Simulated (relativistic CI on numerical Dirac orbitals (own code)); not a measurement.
**Line list: Electric-dipole lines, Th⁸⁵⁺**

Computed by Dirac-Coulomb-Breit CI, KLI orbitals optimised for each configuration, model QED (radiative potential, 1s self-energy scaled to tabulated hydrogen-like ionisation energies), unscaled Slater integrals (own radial code, finite nucleus).

Configurations in the expansion (outside the closed core 1s2): 2s2.2p, 2s.2p2, 2p3, 2s2.3s, 2p2.3s, 2s2.3p, 2p2.3p, 2s2.3d, 2p2.3d, 2s.2p.3s, 2s.2p.3p, 2s.2p.3d, 2s2.4s, 2s2.4p, 2s2.4d, 2s2.4f. Levels of other configurations are missing.

```
λ vac (Å)                Lower                  Upper   A (s⁻¹)  log gf  S velocity/length
   0.6231   2s2.2p 2P°_3/2 [3]    2s2.4d 2D_5/2 [108]  1.20e+15   -0.38               0.99
   0.6752    2s.2p2 4P_3/2 [4]  2s.2p.3d 4P°_1/2 [67]  3.58e+15   -0.31               0.99
   0.6756    2s.2p2 4P_3/2 [4]  2s.2p.3d 4D°_3/2 [65]  2.89e+15   -0.10               0.99
   0.6759    2s.2p2 4P_3/2 [4]  2s.2p.3d 4D°_5/2 [64]  1.71e+15   -0.15               1.00
   0.6759   2s2.2p 2P°_1/2 [1]     2s2.3d 2D_3/2 [27]  3.69e+15    0.01               1.00
   0.6766    2s.2p2 2D_3/2 [7]  2s.2p.3d 2F°_5/2 [72]  3.63e+15    0.17               1.00
   0.6767    2s.2p2 2P_1/2 [6]  2s.2p.3d 2D°_3/2 [71]  2.04e+15   -0.25               0.99
   0.6771    2s.2p2 2D_5/2 [5]  2s.2p.3d 2F°_7/2 [66]  3.72e+15    0.31               1.00
   0.6775    2s.2p2 2D_5/2 [5]  2s.2p.3d 4D°_5/2 [64]  1.93e+15   -0.10               0.99
   0.6775     2p3 2P°_1/2 [14]    2p2.3d 2D_3/2 [126]  3.57e+15   -0.01               0.99
   0.6780     2p3 2D°_5/2 [13]    2p2.3d 2F_7/2 [121]  3.67e+15    0.31               1.00
   0.6789    2s.2p2 4P_1/2 [2]  2s.2p.3d 4D°_1/2 [36]  4.70e+15   -0.19               0.99
   0.6791    2s.2p2 4P_1/2 [2]  2s.2p.3d 2P°_3/2 [35]  4.40e+15    0.09               0.99
   0.6799      2p3 2P°_3/2 [8]     2p2.3d 2P_1/2 [95]  4.66e+15   -0.19               0.98
   0.6805      2p3 2P°_3/2 [8]     2p2.3d 2D_3/2 [94]  4.14e+15    0.06               0.99
   0.6807      2p3 2P°_3/2 [8]     2p2.3d 2D_5/2 [93]  4.70e+15    0.29               0.99
   0.7094   2s2.2p 2P°_3/2 [3]   2s.2p.3p 2D_5/2 [47]  1.19e+15   -0.27               0.99
   0.7099   2s2.2p 2P°_1/2 [1]   2s.2p.3p 4D_3/2 [22]  1.27e+15   -0.42               0.99
   0.8246    2s.2p2 4P_5/2 [9]  2s.2p.3d 2F°_7/2 [87]  9.26e+14   -0.12               1.00
   0.8297   2s2.2p 2P°_3/2 [3]     2s2.3d 2D_5/2 [33]  3.40e+15    0.32               1.00
   0.8302    2s.2p2 4P_5/2 [9]  2s.2p.3d 4D°_7/2 [76]  4.50e+15    0.57               1.00
   0.8305     2p3 2P°_3/2 [15]    2p2.3d 2D_5/2 [132]  2.60e+15    0.21               1.00
   0.8306    2s.2p2 4P_5/2 [9]  2s.2p.3d 2D°_5/2 [75]  2.62e+15    0.21               0.99
   0.8310    2s.2p2 4P_3/2 [4]  2s.2p.3d 4P°_5/2 [37]  3.20e+15    0.30               1.00
   0.8314   2s.2p2 2S_1/2 [10]  2s.2p.3d 2P°_3/2 [92]  2.43e+15    0.00               0.99
   0.8315    2s.2p2 2D_5/2 [5]  2s.2p.3d 2F°_7/2 [38]  3.58e+15    0.47               1.00
   0.8315   2s.2p2 2P_3/2 [11]  2s.2p.3d 2D°_5/2 [91]  4.99e+15    0.49               1.00
   0.8334     2p3 4S°_3/2 [12]    2p2.3d 2D_5/2 [102]  3.82e+15    0.38               1.00
   0.8336     2p3 2P°_3/2 [15]    2p2.3d 2P_3/2 [131]  5.21e+15    0.34               0.99
   0.8336     2p3 2P°_3/2 [15]    2p2.3d 2D_5/2 [130]  4.48e+15    0.45               1.00
   0.8341     2p3 2D°_5/2 [13]    2p2.3d 2F_7/2 [103]  5.70e+15    0.68               1.00
   0.8344     2p3 4S°_3/2 [12]    2p2.3d 2F_5/2 [100]  1.83e+15    0.06               1.00
   0.8345     2p3 4S°_3/2 [12]     2p2.3d 2P_3/2 [99]  2.35e+15   -0.01               0.99
   0.8345     2p3 2D°_5/2 [13]    2p2.3d 2D_5/2 [102]  1.50e+15   -0.03               0.99
   0.8364    2s.2p2 2D_3/2 [7]  2s.2p.3d 2F°_5/2 [40]  2.80e+15    0.25               1.00
   0.8364      2p3 2P°_3/2 [8]     2p2.3d 2D_5/2 [43]  3.54e+15    0.35               1.00
   0.8365    2s.2p2 2P_1/2 [6]  2s.2p.3d 2P°_3/2 [39]  2.51e+15    0.02               1.00
   0.8379     2p3 2P°_1/2 [14]    2p2.3d 2D_3/2 [104]  3.46e+15    0.16               0.99
   2.3410  2s2.3p 2P°_3/2 [26]    2s2.4d 2D_5/2 [108]  3.78e+14    0.27               0.99
   2.3657   2s2.3d 2D_3/2 [27]   2s2.4f 2F°_5/2 [109]  7.55e+14    0.58               0.99
   2.4693   2s2.3d 2D_5/2 [33]   2s2.4f 2F°_7/2 [110]  7.19e+14    0.72               0.99
   3.0033    2s.2p2 2D_5/2 [5]       2p3 2D°_5/2 [13]  6.61e+13   -0.27               1.01
   3.0122   2s2.2p 2P°_3/2 [3]     2s.2p2 2P_3/2 [11]  1.42e+14   -0.11               1.02
   3.0265   2s2.2p 2P°_1/2 [1]      2s.2p2 2D_3/2 [7]  9.16e+13   -0.30               1.03
   3.0657   2s.2p2 2P_3/2 [11]       2p3 2P°_3/2 [15]  1.39e+14   -0.11               1.00
```

Terms are leading LS components. Brackets give the number of a level in order of energy, since labels repeat. The list gives strong lines, with weight on those to low levels. Levels whose partners in the same complex of configurations lie outside the list can be far off, and so can their lines. Rates are taken at the computed energies, electric ones in the length gauge. A velocity-to-length ratio far from 1 marks an uncertain rate.

At this charge energies of transitions that change n are usually good to better than 1 %, and those within a shell (Δn = 0) to a few per cent.

Problem. From the table, what is the radiative lifetime of 2s2.4d 2D_5/2?

Solution. The listed rates from this level add up to about 1.58e+15 s⁻¹, 99 % of its decay; with all channels τ = 6.27e-16 s.

LS names give the leading component of a level, which can be under half, so a name can repeat, a term be missing and a line seem to break the LS rules.

Cost: the calculation behind this took 0.64 s on one thread (processor not recorded).
